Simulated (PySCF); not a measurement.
Compound: C5H11N3Si.
Atom-mapped SMILES: `[CH3:1][CH:2]([CH3:3])[n:4]1[n:5][cH:6][c:7]([SiH3:8])[n:9]1`

NICS is the negative of the GIAO shielding at a point without a nucleus: at the ring centre (0) and 1 Å above and below it (1); zz is the component along the ring normal. Level: GIAO PBE0/pcSseg-1 (PySCF, non-relativistic, gas phase) on the GFN2-xTB geometry, one conformer.

Ring bond lengths (Å), with Mayer bond orders in brackets: N4–N5 1.311 (1.22), N5–C6 1.322 (1.50), C6–C7 1.404 (1.32), C7–N9 1.333 (1.41), N9–N4 1.306 (1.26).

Question: Give the NICS values of each ring in ppm.

Answer: 
```json
{"ring": "N4–N5–C6–C7–N9", "type": "5-membered ring with 3 N; formal bonds all aromatic", "NICS(0)": "-13.3", "NICS(1), two faces": "-13.7 / -13.7", "NICS(1)zz, two faces": "-33.9 / -34.0", "rms pucker (Å)": "0.00", "centre to ring atoms, mean (Å)": "1.14"}
```

Question: What do they say, and how far can they be read as aromaticity?

Answer: 
- N4–N5–C6–C7–N9: mean NICS(1)zz -34.0 ppm, shielded, aromatic by this magnetic criterion (flat ring, no four-coordinate atom).

Question: How equal are the bonds by HOMA? HOMA = 1 − mean of α(R − Ropt)² over the ring bonds, with Krygowski's 1993 parameters (CC: Ropt 1.388 Å, α 257.7 Å⁻²; CN: Ropt 1.334 Å, α 93.52 Å⁻²; NN: Ropt 1.309 Å, α 130.33 Å⁻²).

Answer: 
- N4–N5–C6–C7–N9: HOMA 0.98; the largest term is that of C6–C7, α(R − Ropt)² = 0.07. The geometric and the magnetic index point the same way.

Question: What is the mean of the two in-plane components of NICS at the second NICS(1) probe listed for ring N4–N5–C6–C7–N9, 1 Å off the ring?

Answer: The isotropic value is a third of the trace: (3 × -13.7 − (-34.0))/2 = -3.5 ppm.

Conformer computed: `[CH3:1][CH:2]([CH3:3])[n:4]1[n:5][cH:6][c:7]([SiH3:8])[n:9]1`: C1–C2–N4–N5 -60°.

Timing: the PBE0/pcSseg-1 NMR shielding run behind this (20 atoms in its input) needed 1.9 min of wall time on one thread (processor not recorded).
